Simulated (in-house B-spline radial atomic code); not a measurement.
# Solving the quasi-particle equation for 6p up of the francium ion Fr⁴⁺

Configuration [Xe] 4f14 5d10 6s2 6p3, highest spin, start LDA VWN5; correlation leaves out the 9 deepest shells. Computed with an all-electron radial atomic-structure program (B-spline basis): all electrons, scalar-relativistic (spin-free one-electron X2C), finite nucleus, each spin shell either full or empty, empty states to l = 9 with an (l + 1/2)⁻⁴ tail; G0W0 by contour deformation at full frequency.

Spin-orbit coupling, left out, splits p levels strongly here.

Spin-orbit coupling splits this shell strongly; the level is its average.

At the mean-field level ε = -48.739 eV the matrix elements are Σx = -23.696 eV, v_xc = -18.633 eV and Σc(ε) = -1.013 eV, and the slope of the correlation self-energy is dΣc/dω = -0.0496. The quasi-particle energy solves E = ε + Σx − v_xc + Σc(E).

Task: What does the linearised equation give?

Result: Z = 1/(1 − dΣc/dω) = 1/1.0496 = 0.9527. The first-order shift is Σx − v_xc + Σc(ε) = -23.696 − (-18.633) + (-1.013) = -6.076 eV, so E ≈ ε + Z × shift = -48.739 + 0.9527 × (-6.076) = -54.528 eV.

Task: How does that compare with the full solution and with static screening?

Result: Solving the equation at full frequency dependence gives E = -54.508 eV, where Σc = -0.707 eV and the weight is 0.945; the linearised value is off by 19 meV. Leaving Z out would give -54.815 eV. Static COHSEX puts -2.767 eV in place of Σc and gives -56.569 eV, 2.06 eV deeper.

The calculation behind this took 5.8 s of wall time on one thread of Arm Neoverse N1. The host was shared with other jobs.
